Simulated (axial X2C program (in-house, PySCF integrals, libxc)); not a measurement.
Values are calculated unless marked as measured or tabulated.
ZnAt⁺: input and output of an EOM-EE-CCSD run

Program: an axial X2C code built on PySCF integrals.

Input and command:
```json
{"zs": [85, 30], "q": 1, "bas": ["dyall-acv3z", "dyall-acv3z"], "r0": 2.65, "eom": "ee", "thr": -1.0, "nmax": 88}
```
```bash
python soeom.py task.json out
```

Keys: zs atomic numbers; q charge; bas basis sets; r0 starting distance in Å; eom kind of EOM run; thr threshold in hartree for freezing inner shells (an s shell follows its p shell); nmax most natural virtual spinors.

Output at R = 2.554 Å (near the PBE0 minimum at charge 1 of the determinant lowest at the starting distance; the state shown can have its own minimum elsewhere), reference ZnAt⁺:

```
two-component X2C + atomic mean field  HF
basis functions 288  fitting functions 1546  grid points 5804
iter        total energy     max residual
   1     -24671.880585160     8.78e-01
   2     -24671.930285154     1.28e-02
   3     -24671.931411640     1.20e-02
   4     -24671.932778792     2.07e-03
   5     -24671.932919563     5.26e-04
   6     -24671.932957837     3.45e-04
   7     -24671.932984379     1.58e-04
   8     -24671.932989491     4.52e-05
   9     -24671.932989873     2.34e-05
  10     -24671.932989916     6.99e-06
  11     -24671.932989921     2.41e-06
  12     -24671.932989921     5.31e-07
converged
one-electron -34740.38056470  Coulomb 10048.90388094  exact exchange -485.26045833  xc functional 0.00000000  nuclear repulsion 528.34842907  atomic mean-field constant -23.54427690
correlated 18  virtual 346  natural virtual 84  E(MP2) -0.641407886  MP2 remainder -0.162885296
iter   CCSD correlation   residual
   1     -0.430255571   1.56e-01
   2     -0.446624078   7.02e-02
   3     -0.449224682   2.83e-02
   4     -0.448958110   1.09e-02
   5     -0.449059884   4.83e-03
   6     -0.449111258   2.10e-03
   7     -0.449083067   1.07e-03
   8     -0.449088123   4.13e-04
   9     -0.449093903   1.48e-04
  10     -0.449090203   5.80e-05
  11     -0.449091730   2.20e-05
  12     -0.449090995   9.20e-06
  13     -0.449091003   4.07e-06
(T) -0.010097687  T1 0.0289  D1 0.0676  max T2 0.112
EOM-EE-CCSD roots
2*Omega      energy/Eh   energy/eV  one-particle weight
    0       0.07973273      2.1696      0.966
    0       0.12041201      3.2766      0.910
    0       0.17141686      4.6645      0.923
    0       0.18664881      5.0790      0.904
    0       0.19222827      5.2308      0.900
    2       0.04650855      1.2656      0.919
    2       0.08175233      2.2246      0.964
    2       0.17405028      4.7361      0.905
    2       0.18426535      5.0141      0.902
    4       0.04275422      1.1634      0.921
    4       0.18280745      4.9744      0.893
    4       0.22254829      6.0558      0.939
    6       0.18443892      5.0188      0.900
```
T1 in the output is the amplitude norm over the root of the electron number; divide by √2 for the Lee–Taylor value.

Reference electrons by ω block (each with its −ω partner): 1/2: 33, 3/2: 17, 5/2: 6, 7/2: 1. Root energies count from the CCSD energy of the reference. All roots sought are printed; those with a small one-particle weight need a further excitation, are placed far too high, and may in truth lie low or lowest. Inner shells are frozen, and levels at this size can be off by some tenths of an eV.

Time and hardware: the run behind this (2 atoms in its input) took 2 min of wall time on one thread of Arm Neoverse N1. The host was shared, so the time is rough.
